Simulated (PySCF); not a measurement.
# Removing the step error of a finite difference

System: C4H12AlNO (SMILES C[O][AlH][NH]C(C)C), singlet, geometry from GFN2-xTB (such geometries of metal compounds can be far from the true shape), atoms displaced at random by about 0.03 Å a coordinate. Level: PBE/STO-3G, gradient run with PySCF. Sums are taken with unrounded values, so a last digit can differ.

Central differences of the energy along z of atom 17 gave a gradient component of 0.064938 Eh/bohr at step 0.05 and 0.071072 Eh/bohr at step 0.2 (atomic units).

Question: Extrapolate to zero step.

Answer: The leading error of a symmetric difference goes as h², so A(h) = A0 + c h². Then c = (0.071072 - (0.064938))/(0.2² - 0.05²) = 0.164 (atomic units) and A0 = 0.064938 - c × 0.05² = 0.064529 Eh/bohr. The analytic value from the same program and level (with grid response) is 0.064531 Eh/bohr: the smaller step missed it by 0.000407, the extrapolation by -0.000002.
